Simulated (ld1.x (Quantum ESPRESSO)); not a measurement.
**Pseudopotential generation for uranium: PAW, LDA (PZ), scalar-relativistic.**

- Element: U (Z = 92)
- Generator: ld1.x (Quantum ESPRESSO) 7.5
- Type: PAW
- Functional: LDA (PZ)
- Relativity: scalar-relativistic
- Frozen core: [Xe] 4f14 5d10
- Valence charge: 14
- Reference configuration: 5f3 6s2 6p6 6d1 7s2 7p0
- Partial waves: 6s (bound): rcut 2.05, rcutus 2.25 bohr; 7s (bound): rcut 2.05, rcutus 2.25 bohr; 6p (bound): rcut 2.35, rcutus 3.25 bohr; 7p (bound, empty): rcut 2.35, rcutus 3.25 bohr; 6d (bound): rcut 3.00, rcutus 3.25 bohr; 6d channel at 0.15 Ry: rcut 3.00, rcutus 3.25 bohr; 5f (bound): rcut 1.50, rcutus 1.80 bohr; 5f channel at 0.4 Ry: rcut 1.50, rcutus 1.80 bohr
- Local potential: all-electron potential smoothed inside 1.75 bohr (lloc = -2)
- Core correction: a·sin(br)/r model core inside 1.55 bohr
- Augmentation charge: BESSEL, radius 1.25 bohr

All-electron outer shells of the reference configuration (LDA (PZ), scalar-relativistic, ld1.x):

| shell | level (eV) | outermost node (bohr) | outermost maximum (bohr) |
| --- | --- | --- | --- |
| 5p | -207.17 | 0.41 | 0.71 |
| 5d | -99.00 | 0.43 | 0.80 |
| 6s | -48.09 | 0.78 | 1.35 |
| 6p | -23.37 | 0.89 | 1.61 |
| 7s | -4.40 | 1.75 | 3.46 |
| 5f | -3.48 | 0.44 | 1.07 |
| 6d | -2.47 | 1.07 | 2.41 |
| 7p | -1.22 | 2.22 | 4.97 |

(1) Is the overlap operator S = 1 + Σ q|β⟩⟨β| positive definite (Bessel basis up to 400 Ry)?

Results:

(1) No: its lowest eigenvalue is -0.143, in the p channel, so the generalised eigenproblem breaks down once the basis is large enough.

Its largest configuration-test error is -9.5 meV (5f3 6s2 6p6 6d1 7s0 7p0). Test run stopped at test 3 of 9 (negative rho).

The ghost test of this file was not conclusive. Its overlap operator is not positive definite in a basis up to 400 Ry (lowest eigenvalue p -0.14), so the file is unfit for use: the generalised eigenproblem breaks down once the basis is large enough, and its test numbers describe a broken file.

Run time: the calculation behind this needed 3 s of wall time on one thread (processor not recorded).
